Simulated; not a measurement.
Reactions of C₂H₈BGaOSi (`BC=CO[SiH2][GaH2]`).

Computed with an electronic-structure code on PBE0-D4/def2-TZVP structures; ΔE is electronic, products minus reactants. CCSD(T)/CBS is the MP2 limit (def2-TZVPP, def2-QZVPP) plus CCSD(T) − MP2 in def2-TZVPP, frozen cores. This one scheme is used for every species. Double bonds are as drawn, so ΔE can hold a change between cis and trans. DFT in def2-TZVPP. Elements past krypton have def2 core potentials. For Ga, Sb outer-core shells are correlated without core-valence functions, which leaves a few kJ/mol of doubt a bond. Scalar relativity is left out up to krypton. Each species was taken in one conformer, which may not be the lowest. Close contacts that the SMILES don't draw, and that count in the energies: Ga···S 2.62 Å in `S[CH2][GaH2]`.

```csv
reaction,CCSD(T)/CBS(def2) (kJ/mol)
`B/C=C\O[SiH2][GaH2]` + CH₃SH → `C[S][GaH2]` + `B/C=C/O[SiH3]`,-108
`B/C=C\O[SiH2][GaH2]` + H₂S → `S[SiH2][GaH2]` + `B/C=C/O`,?
`B/C=C\O[SiH2][GaH2]` + PH₃ → `P[SiH2][GaH2]` + `B/C=C/O`,28
`B/C=C\O[SiH2][GaH2]` + `[SiH3]N[SiH3]` → `[SiH3][N]([SiH3])[GaH2]` + `B/C=C/O[SiH3]`,?
`B/C=C\O[SiH2][GaH2]` + `[OH][SbH2]` → `[GaH2][O][SbH2]` + `B/C=C/O[SiH3]`,-87
`B/C=C\O[SiH2][GaH2]` + H₂ → `[SiH3][GaH2]` + `B/C=C/O`,32
`B/C=C\O[SiH2][GaH2]` + NH₃ → `N[SiH2][GaH2]` + `B/C=C/O`,17
`B/C=C\O[SiH2][GaH2]` + H–F → `F[SiH2][GaH2]` + `B/C=C/O`,?
`B/C=C\O[SiH2][GaH2]` + H₂ → `B/C=C/O[SiH3]` + `[GaH3]`,-20
`B/C=C\O[SiH2][GaH2]` + CH₃SH → `S[CH2][GaH2]` + `B/C=C/O[SiH3]`,-11
```

Question: Fill in the missing values. (Estimate.)

Answer: The calculation gave: `B/C=C\O[SiH2][GaH2]` + H₂S → `S[SiH2][GaH2]` + `B/C=C/O`: -4.1 kJ/mol; `B/C=C\O[SiH2][GaH2]` + `[SiH3]N[SiH3]` → `[SiH3][N]([SiH3])[GaH2]` + `B/C=C/O[SiH3]`: -75.8 kJ/mol; `B/C=C\O[SiH2][GaH2]` + H–F → `F[SiH2][GaH2]` + `B/C=C/O`: -62.7 kJ/mol.

Largest T1 diagnostic: 0.016, for `[GaH2][O][SbH2]`.

Wall times of runs on species here (2 to 14 atoms): PBE0-D4/def2-TZVPP single point (21 runs), 0.05 to 5.5 s each on 2 to 4 threads, plus one NVIDIA H100 GPU for one of the runs; PBE0-D4/def2-TZVP vibrational analysis (18 runs), 0.15 s to 2.8 min each on 2 to 4 threads, plus one NVIDIA H100 GPU for one of the runs. They ran on various AMD EPYC, Arm Neoverse and Intel Xeon processors (where recorded). Some hosts and some GPUs were shared with other jobs. The program was a development build.
